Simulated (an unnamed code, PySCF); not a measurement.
Energy difference 2 R1 → P1, each structure at its B3LYP-D3(BJ)/def2-TZVP stationary point, reached from a drawn start (curvature not checked).
R1: H2 (SMILES [H][H]), charge 0, multiplicity 1.
P1, H4 (SMILES [H][H].[H][H]) (charge 0, multiplicity 1):
```xyz
4

H      0.00000     0.00000    -2.21186
H      0.00000     0.00000    -1.46790
H      0.00000     0.00000     1.46790
H      0.00000     0.00000     2.21186
```

```csv
level,reaction energy (meV),"minus CCSD(T)/CBS(aug-cc-pVTZ, aug-cc-pVQZ)"
HF/aug-cc-pVQZ,4.5,5.6
SVWN5/def2-TZVPPD,-8.2,-7.0
PBE-D3(BJ)/def2-TZVPPD,-6.6,-5.5
revPBE/def2-TZVPPD,0.8,2.0
B3LYP-D3(BJ)/def2-TZVPPD,0.3,1.4
B3LYP-D4/def2-TZVPPD,0.7,1.8
PBE0/def2-TZVPPD,-1.3,-0.2
BHLYP/def2-TZVPPD,3.1,4.3
wB97X-V/def2-TZVPPD,-0.9,0.3
wB97M-V/def2-TZVPPD,-1.2,0.0
SCS-MP2/aug-cc-pVTZ,-0.3,0.9
CCSD/aug-cc-pVQZ,-0.8,0.4
CCSD(T)/aug-cc-pVQZ,-1.4,-0.2
"CCSD(T)/CBS(aug-cc-pVTZ, aug-cc-pVQZ)",-1.2,0.0
```

 The comparison column counts from a level with limits of its own.

P less R. No zero-point or thermal terms. One arrangement of each flexible species, with no search for the lowest. No counterpoise correction.

CBS: X⁻³ extrapolation of the correlation energy, Hartree–Fock from the larger set.

Programs: unnamed code; PySCF for the D3/D4 terms. All values are computed, each at the level named.
